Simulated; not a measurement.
Geometry (Å), basis def2-TZVP:
```xyz
4

V      0.11741    -0.15036    -0.39879
O     -1.12270    -0.92934     0.03392
O     -0.25933     1.32090    -0.56025
F      1.20007    -0.23741     0.84298
```

Output of a run of the program:

```
Functional definition: B3LYP
integrals: 0.06 GiB planned
935 factors; their error is unknown
mean field: 0.52 GiB planned
mean field evaluation 1: about -32486.1244 eV, gradient 1.1e2 eV
mean field evaluation 2: about -32004.3149 eV, gradient 5.6e2 eV
mean field evaluation 4: about -32502.1805 eV, gradient 3.5e1 eV
mean field evaluation 8: about -32503.8506 eV, gradient 3.4e-1 eV
mean field evaluation 16: about -32503.9211 eV, gradient 2.3e-4 eV
mean field -32503.92107137 eV, -1194.4970674237 hartree, gradient 2.0e-5 eV, S^2 0.000000; 0 other end points of the search recorded, 0 dependent functions left out
the calculation of the forces begins
reference -32503.92128921 eV, -1194.4970754292 hartree; 24, 24 occupied and 114, 114 virtual orbitals, 935 factors
relax step   1: F+E_penalty+E_count = -32504.03111575 eV  Δ(F+E_penalty+E_count) = +0.000e0 eV  max|allowed force component| = 3.799e0 eV/Å  Δτ_max = 0.0000 Å  (33 SCF iters, accepted)
these checks for a lower state are left out or cut short: starts, cluster_reference, orbital_swaps, neighbouring_geometries, increment
integrals: 0.06 GiB planned
935 factors; their error is unknown
mean field: 0.52 GiB planned
mean field -32504.36612906 eV, -1194.5134229922 hartree, gradient 9.9e-6 eV, S^2 0.000000; 0 other end points of the search recorded, 0 dependent functions left out
the calculation of the forces begins
reference -32504.36634859 eV, -1194.5134310600 hartree; 24, 24 occupied and 114, 114 virtual orbitals, 935 factors
relax step   2: F+E_penalty+E_count = -32504.47497260 eV  Δ(F+E_penalty+E_count) = -4.439e-1 eV  max|allowed force component| = 1.387e0 eV/Å  Δτ_max = 0.0790 Å  (44 SCF iters, accepted)
these checks for a lower state are left out or cut short: starts, cluster_reference, orbital_swaps, neighbouring_geometries, increment
integrals: 0.06 GiB planned
935 factors; their error is unknown
mean field: 0.51 GiB planned
mean field evaluation 32: about -32504.5063 eV, gradient 1.2e-3 eV
mean field -32504.50631022 eV, -1194.5185745548 hartree, gradient 1.7e-5 eV, S^2 0.000000; 0 other end points of the search recorded, 0 dependent functions left out
the calculation of the forces begins
reference -32504.50653137 eV, -1194.5185826820 hartree; 24, 24 occupied and 114, 114 virtual orbitals, 935 factors
relax step   3: F+E_penalty+E_count = -32504.61387746 eV  Δ(F+E_penalty+E_count) = -1.389e-1 eV  max|allowed force component| = 8.207e-1 eV/Å  Δτ_max = 0.1147 Å  (43 SCF iters, accepted)
these checks for a lower state are left out or cut short: starts, cluster_reference, orbital_swaps, neighbouring_geometries, increment
integrals: 0.06 GiB planned
935 factors; their error is unknown
mean field: 0.51 GiB planned
mean field -32504.53976653 eV, -1194.5198040515 hartree, gradient 9.9e-6 eV, S^2 0.000000; 0 other end points of the search recorded, 0 dependent functions left out
the calculation of the forces begins
reference -32504.53998894 eV, -1194.5198122251 hartree; 24, 24 occupied and 114, 114 virtual orbitals, 935 factors
relax step   4: F+E_penalty+E_count = -32504.64636625 eV  Δ(F+E_penalty+E_count) = -3.249e-2 eV  max|allowed force component| = 3.008e-1 eV/Å  Δτ_max = 0.0654 Å  (44 SCF iters, accepted)
these checks for a lower state are left out or cut short: starts, cluster_reference, orbital_swaps, neighbouring_geometries, increment
integrals: 0.06 GiB planned
935 factors; their error is unknown
mean field: 0.51 GiB planned
mean field -32504.54153086 eV, -1194.5198688895 hartree, gradient 9.9e-6 eV, S^2 0.000000; 0 other end points of the search recorded, 0 dependent functions left out
the calculation of the forces begins
reference -32504.54175318 eV, -1194.5198770597 hartree; 24, 24 occupied and 114, 114 virtual orbitals, 935 factors
relax step   5: F+E_penalty+E_count = -32504.64818257 eV  Δ(F+E_penalty+E_count) = -1.816e-3 eV  max|allowed force component| = 1.247e-2 eV/Å  Δτ_max = 0.0067 Å  (35 SCF iters, accepted)
these checks for a lower state are left out or cut short: starts, cluster_reference, orbital_swaps, neighbouring_geometries, increment
integrals: 0.06 GiB planned
935 factors; their error is unknown
mean field: 0.51 GiB planned
mean field -32504.54154187 eV, -1194.5198692942 hartree, gradient 1.7e-5 eV, S^2 0.000000; 0 other end points of the search recorded, 0 dependent functions left out
the calculation of the forces begins
reference -32504.54176420 eV, -1194.5198774645 hartree; 24, 24 occupied and 114, 114 virtual orbitals, 935 factors
relax step   6: F+E_penalty+E_count = -32504.64819236 eV  Δ(F+E_penalty+E_count) = -9.788e-6 eV  max|allowed force component| = 7.343e-3 eV/Å  Δτ_max = 0.0013 Å  (30 SCF iters, accepted)
these checks for a lower state are left out or cut short: starts, cluster_reference, orbital_swaps, neighbouring_geometries, increment
integrals: 0.06 GiB planned
935 factors; their error is unknown
mean field: 0.51 GiB planned
mean field -32504.54154421 eV, -1194.5198693802 hartree, gradient 1.7e-5 eV, S^2 0.000000; 0 other end points of the search recorded, 0 dependent functions left out
the calculation of the forces begins
reference -32504.54176653 eV, -1194.5198775503 hartree; 24, 24 occupied and 114, 114 virtual orbitals, 935 factors
relax step   7: F+E_penalty+E_count = -32504.64819566 eV  Δ(F+E_penalty+E_count) = -3.298e-6 eV  max|allowed force component| = 1.837e-4 eV/Å  Δτ_max = 0.0005 Å  (28 SCF iters, accepted)
integrals: 0.06 GiB planned
935 factors; their error is unknown
mean field: 0.51 GiB planned
mean field evaluation 64: about -32504.5415 eV, gradient 1.7e-5 eV
mean field -32504.54154421 eV, -1194.5198693801 hartree, gradient 1.7e-5 eV, S^2 0.000000; 1 other end points of the search recorded, 0 dependent functions left out
the calculation of the forces begins
reference -32504.54176653 eV, -1194.5198775503 hartree; 24, 24 occupied and 114, 114 virtual orbitals, 935 factors
Total energy: -32504.64841798 eV, -1194.5237969188 hartree
Atom 0 at     0.065620    -0.083658    -0.222137 Å, force     0.000184    -0.000053     0.000067 eV/Å
Atom 1 at    -1.226153    -0.986150    -0.065877 Å, force    -0.000112    -0.000027    -0.000012 eV/Å
Atom 2 at    -0.318687     1.379364    -0.690604 Å, force    -0.000071     0.000083    -0.000041 eV/Å
Atom 3 at     1.414667    -0.305761     0.896473 Å, force    -0.000001    -0.000003    -0.000013 eV/Å
Dipole moment:     0.307849    -0.223289    -0.398302 e Å
```

Question: Write an input that produces this run.

Answer: One answer among several that fit: 
Input:
```yaml
crystal:
  periodic: [false, false, false]
  atoms:
    - {symbol: V, position_ang: [0.11741201, -0.15035816, -0.39879198]}
    - {symbol: O, position_ang: [-1.12270111, -0.92933813, 0.03391768]}
    - {symbol: O, position_ang: [-0.25933266, 1.32089919, -0.56024795]}
    - {symbol: F, position_ang: [1.20006896, -0.23740753, 0.84297700]}
basis:
  gaussian:
    orbitals: def2-TZVP
hamiltonian:
  xc: b3lyp
  dispersion: d3bj
relax: {f_tol: 0.002, max_steps: 150}
```
